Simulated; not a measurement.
Two isomers of CH5FN2Si: A = `N[Si]1(F)CN1`, B = `NC1(F)N[SiH2]1`.

Gas-phase electronic energies from the program, PBE0-D4/def2-TZVP geometries. CBS: MP2 limit from def2 TZ/QZ plus the TZ coupled-cluster correction, frozen cores. Functionals use def2-TZVPP. Each species was taken in one conformer, which may not be the lowest.

Q: Which is lower in electronic energy at CCSD(T)/CBS, and by how much? (An estimate is asked.)

A: Computed: A, by 314.8 kJ/mol.

Q: Give E(B) − E(A) in kJ/mol with CCSD(T)/def2-TZVPP, LDA (SPW92), r2SCAN-D4, CCSD/def2-TZVPP, BLYP-D4, PBE-D4, B2PLYP. (Estimate.)

A: the program gave: CCSD(T)/def2-TZVPP 308.1, LDA (SPW92) 269.7, r2SCAN-D4 300.3, CCSD/def2-TZVPP 313.3, BLYP-D4 287.8, PBE-D4 276.3, B2PLYP 309.0. None reverses the order clearly.

Q: Does the order hold for the free energy at 298.15 K (harmonic terms from PBE0-D4)? (An estimate is asked.)

A: The calculation gave: Yes: G(B) − G(A) = +307.0 kJ/mol, for one conformer each.

Largest T1 diagnostic: 0.013.

Leaving LDA and LC-ωPBE aside and taking each functional with its dispersion term where it has one, the values, not all of them listed here, spread over 39.9 kJ/mol, from revPBE-D4 to BHLYP-D4. LDA lies −6.5 kJ/mol from PBE without D4. From r2SCAN to r2SCAN0 (25 % exact exchange), in def2-TZVPP and without D4, E(B) − E(A) moves by +8.3 kJ/mol.

Wall times of runs on species here (10 atoms): revPBE-D4/def2-TZVPP single point (2 runs), 0.85 to 1.7 s each; PBE0-D4/def2-TZVP vibrational analysis (2 runs), 68 s to 2 min each. They ran on 4 threads of Intel Xeon 6975P-C or Intel Xeon Platinum 8259CL. The hosts were shared with other jobs. The program was a development build.
